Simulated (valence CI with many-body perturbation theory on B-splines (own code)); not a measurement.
# Level structure of Rg LXXXI

Method: valence CI with perturbative core correlation (CI+MBPT): three valence electrons over a frozen Dirac-Fock core [Ar] 3d10, radial functions for each j: 11 s, 11 p, 9 d, 7 f, 5 g, 2 h, 1 i, with the one-electron correlation potential Σ1, the two-electron term Σ2, the three-electron term Σ3, Breit, model QED; selected CI, second order for the rest (own B-spline code, finite nucleus).

The last digits are not significant, and no measured levels were compared; by estimate large intervals hold to a few tenths of a per cent, small ones and those within an open d or f shell to about a per cent. The start configuration was taken from a lighter ion of the sequence.

Levels 46 to 69 of 69, with energies above the lowest level, (4s^2 4p1/2) J=1/2. "Leading %" is the weight of the configuration and term that name the level; weights of strongly mixed levels are sums over their largest components and can fall short. In the jj column 3d3/2^4 stands for four electrons in 3d with j = 3/2. Lifetimes count E1, E2, E3, M1 and M2 decay at the calculated energies, and are blank where another channel may lead or the interval is too uncertain; long ones can be off by a factor of two.

| No. | Configuration | Term | J | E (Ry) | Leading % | Leading jj | Lifetime | Second component |
| --- | --- | --- | --- | --- | --- | --- | --- | --- |
| 46 | 4s 4p 4d | 4F° | 9/2 | 180.86 | 100 | 4s 4p3/2 4d5/2 (100 %) | 177 ps |  |
| 47 | 4s 4p 4d | 2D° | 5/2 | 182.30 | 45 | 4s 4p3/2 4d5/2 (100 %) | 145 fs | 40 % 4s 4p 4d 4P° |
| 48 | 4s 4p 4d | 2F° | 7/2 | 182.92 | 50 | 4s 4p3/2 4d5/2 (99 %) | 193 fs | 38 % 4s 4p 4d 4D° |
| 49 | 4s 4p 4d | 2D° | 3/2 | 183.12 | 46 | 4s 4p3/2 4d5/2 (98 %) | 175 fs | 35 % 4s 4p 4d 2P° |
| 50 | 4s 4p 4d | 2F° | 7/2 | 183.91 | 63 | 4s 4p3/2 4d5/2 (100 %) | 33.8 fs | 28 % 4s 4p 4d 4D° |
| 51 | 4s 4p 4d | 2P° | 1/2 | 184.52 | 82 | 4s 4p3/2 4d5/2 (98 %) | 289 fs | 9 % 4s 4p 4d 4D° |
| 52 | 4p2 4d | 2F | 5/2 | 184.97 | 48 | 4p1/2 4p3/2 4d3/2 (97 %) | 58.5 fs | 40 % 4p2 4d 4F |
| 53 | 4s 4p 4d | 2P° | 3/2 | 185.00 | 72 | 4s 4p3/2 4d5/2 (100 %) | 32.7 fs | 11 % 4s 4p 4d 4P° |
| 54 | 4p2 4d | 4F | 3/2 | 185.29 | 42 | 4p1/2 4p3/2 4d3/2 (99 %) | 42.9 fs | 25 % 4p2 4d 4D |
| 55 | 4p2 4d | 4D | 1/2 | 185.35 | 80 | 4p1/2 4p3/2 4d3/2 (100 %) | 42.3 fs | 16 % 4p2 4d 2P |
| 56 | 4s 4p 4d | 2D° | 5/2 | 185.38 | 60 | 4s 4p3/2 4d5/2 (98 %) | 32.7 fs | 23 % 4s 4p 4d 2F° |
| 57 | 4p2 4d | 2G | 7/2 | 185.85 | 57 | 4p1/2 4p3/2 4d3/2 (99 %) | 43.7 fs | 25 % 4p2 4d 2F |
| 58 | 4p2 4d | 2D | 3/2 | 187.53 | 41 | 4p1/2 4p3/2 4d3/2 (97 %) | 18.2 fs | 27 % 4p2 4d 2P |
| 59 | 4p2 4d | 2D | 5/2 | 187.63 | 37 | 4p1/2 4p3/2 4d3/2 (96 %) | 19.5 fs | 18 % 4p2 4d 2F |
| 60 | 4p2 4d | 2P | 1/2 | 187.75 | 38 | 4p1/2 4p3/2 4d3/2 (95 %) | 20.9 fs | 33 % 4p2 4d 4P |
| 61 | 4s 4d2 | 4F | 3/2 | 192.30 | 71 | 4s 4d3/2^2 (97 %) | 16.7 fs | 23 % 4s 4d2 2D |
| 62 | 4s 4d2 | 4F | 5/2 | 193.20 | 36 | 4s 4d3/2^2 (93 %) | 14.5 fs | 27 % 4s 4d2 2F |
| 63 | 4s 4d2 | 4P | 1/2 | 194.08 | 47 | 4s 4d3/2^2 (95 %) | 15.4 fs | 34 % 4s 4d2 2S |
| 64 | 4p2 4d | 4D | 7/2 | 197.37 | 49 | 4p1/2 4p3/2 4d5/2 (99 %) | 45.6 fs | 34 % 4p2 4d 4F |
| 65 | 4p2 4d | 2G | 9/2 | 197.75 | 63 | 4p1/2 4p3/2 4d5/2 (94 %) | 70.7 fs | 32 % 4p2 4d 4F |
| 66 | 4p2 4d | 2P | 3/2 | 198.21 | 50 | 4p1/2 4p3/2 4d5/2 (98 %) | 48.4 fs | 22 % 4p2 4d 4P |
| 67 | 4p2 4d | 2D | 5/2 | 198.38 | 39 | 4p1/2 4p3/2 4d5/2 (96 %) | 51.2 fs | 28 % 4p2 4d 2F |
| 68 | 4p2 4d | 4P | 5/2 | 199.49 | 45 | 4p1/2 4p3/2 4d5/2 (98 %) | 43.3 fs | 27 % 4p2 4d 2D |
| 69 | 4p2 4d | 2F | 7/2 | 199.56 | 64 | 4p1/2 4p3/2 4d5/2 (94 %) | 56.1 fs | 18 % 4p2 4d 4F |

Timing: the calculation behind this took 2 min (wall time) on one thread of Arm Neoverse V1. The host was shared with other jobs, which can slow a run.
